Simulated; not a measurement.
Problem. At-, 86 electrons, occupied as [Rn]. All-electron calculation, scalar-relativistic Kohn-Sham, LDA (Slater exchange, Perdew-Wang correlation), spin-polarised, spherical densities, point nucleus; hard spherical wall at 2 bohr. Program: a radial shooting solver on a logarithmic mesh with Libxc functionals. Some entries of the table are withheld. Estimate them.

orbital  occ.  eigenvalue (eV)  r(max) (bohr)
1s          2        -95753.04       0.009299
2s          2        -17268.63        0.05434
2p          6              (1)        0.04557
3s          2        -4132.133         0.1534
3p          6        -3395.544         0.1543
3d         10        -2678.406         0.1257
4s          2        -893.7922         0.3438
4p          6        -653.1457         0.3642
4d         10        -385.4454         0.3693
5s          2         -96.7782         0.7462
4f         14         -92.4968         0.3287
5p          6         -30.6671         0.8397
5d         10          44.6859            (2)
6s          2          92.5220          1.424
5f          0              (3)          1.260
6p          6         132.6239          1.489
6d          0         193.6547          1.554
7s          0         321.0564          1.677

Solution. 
(1) 2p eigenvalue (eV): -14670.52
(2) 5d r(max) (bohr): 1.003
(3) 5f eigenvalue (eV): 121.5360

Cost: the run behind this needed 0.29 s of wall time on one thread (processor not recorded).
